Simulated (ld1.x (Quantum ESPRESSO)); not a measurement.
# PBEsol TM semilocal dataset for lawrencium (Lr), scalar-relativistic all-electron reference.

ld1.x (Quantum ESPRESSO) 7.5 input, shortened:

```
&input
   title='Lr', zed=103., rel=1, dft='PBESOL', iswitch=3,
   config='[Rn] 5f14 6d1 7s2 7p0'
 /
 &inputp
   pseudotype=1, tm=.true., lloc=1,
   nlcc=.true., new_core_ps=.true.
 /
3
6S  1  0   2.00   0.00  1.35  1.35  0.0
6D  3  2   1.00   0.00  2.60  2.60  0.0
6P  2  1   6.00   0.00  1.90  1.90  0.0
 &test
   configts(1)='6s2 6p6 6d1 7s2 7p0'
 /
```

Occupied shells without a wave of their own: 7s. They enter only through the test configuration that unscreens the potential, and ld1.x also counts them in the model core charge.

Poles of the logarithmic derivatives, all-electron (AE) and pseudo (PS). s: poles at -5.2, 2.0 (AE) and -5.2, 1.8 (PS) Ry. p: poles at -2.0, 4.1 (AE) and -2.0, 3.7 (PS) Ry. d: poles at 0.9 (AE) and 0.9 (PS) Ry. Test radius 2.85 bohr.

- Cutoffs needed: 90 Ry and 140 Ry (the cutoffs (Ry, on a coarse ladder) from which the occupation-weighted sum of valence levels, in a spherical-Bessel basis at the reference potential, stays within 10 and 1 mRy of its value at 400 Ry)
- Ghost test: no extra level below or beside the all-electron valence levels (s, d, p tested); the semilocal form is local in each channel, so this says nothing of the separable form that plane-wave codes build from it (spherical-Bessel basis up to 400 Ry, 20 bohr box)
- Configuration tests: 2 of 7 tests not solved or not reliable; not counted: 6s2 6p6 6d1 7s1 7p1 (solver errors, printed error -17.9 eV); 6s2 6p6 6d1 7s0 7p1 (solver errors, printed error -9.1 eV)

ld1.x takes every shell without a wave as core, so the model core holds the 7s electrons as well and exchange and correlation see them twice. This cancels in the reference configuration, but the file is broken for other ones, and its errors say nothing about a proper core correction.

The run behind this took 2 s on one thread (processor not recorded).
